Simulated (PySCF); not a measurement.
Method: PySCF 2.14.0 with TPSSh-D3(BJ)/def2-TZVP // r2SCAN-D4/def2-SVP. Gas-phase values, no solvent. One relaxed conformer stands for a flexible species; it need not be the lowest. 

Reference species: [Hf(N(CH3)2)(H)3] (neutral, multiplicity 1).

The charge on the central atom (Mulliken) comes out as 0.79 e. The coordination number is 6.

Changed species: [Hf(N(CH3)2)4] (0 of 4 N(CH3)2 replaced by H; the reference has 3 of 4 N(CH3)2 replaced by H).

Problem. Give the shifts of the charge on the central atom (Mulliken) and coordination number.

Solution. the charge on the central atom (Mulliken) goes up by 0.16 e, to 0.95 e; the coordination number goes up by 2, to 8.
